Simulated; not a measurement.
Pd V, configuration [Kr] 4d6.

Method: scalar-relativistic Kohn-Sham, SOGGA, spin-unpolarised, spherical densities, point nucleus; computed with a radial shooting solver on a logarithmic mesh with Libxc functionals.

Energy parts (Ry):
part                        energy
total                 -10077.86265
kinetic                10453.66733
electron-nucleus      -24178.71958
Hartree                 3925.40968
exchange-correlation    -278.22008

Orbitals (lengths in bohr, moments of r in powers of bohr; r(max) is where P^2 peaks):
orbital  occ.  eigenvalue (Ry)   r(max)      <r^4>     <r^2>
1s          2        -1779.547  0.02066  4.889e-06  0.001372
2s          2        -263.6014   0.1169  0.0008761   0.02258
2p          6        -236.8304  0.09341  0.0006276   0.01778
3s          2        -51.08869   0.3419    0.04166    0.1647
3p          6        -42.29005   0.3350    0.04476    0.1667
3d         10        -28.30917   0.2821    0.04377    0.1525
4s          2        -10.50179   0.8471      1.434    0.9826
4p          6         -7.93647   0.9018      2.100     1.169
4d          6         -4.19944    1.041      5.674     1.824
5s          0         -3.05692    2.055      44.35     5.583
5p          0         -2.42973    2.343      75.13     7.250

The highest occupied level is 4d at -57.136 eV. The density falls to 0.001 e/bohr^3 at r = 2.94 bohr. Summed over all electrons, <r^2> = 22.94 bohr^2, which gives a Langevin (diamagnetic) susceptibility term of -18.2 x 10^-6 cm^3/mol. For comparison, the ionisation energy in NIST's Atomic Spectra Database is 61 eV (theoretical). In exact Kohn-Sham theory the highest level is minus the ionisation energy, but local and semilocal functionals leave it too shallow, through self-interaction and a potential that decays too fast; potentials with the right tail come closer.

Beside tabulated values, note that spin-unpolarised runs miss the spin-polarisation part of the exchange energy of open shells.

The run behind this needed 0.1 s of wall time on one thread of Arm Neoverse V2. The host was shared, so the time is rough.
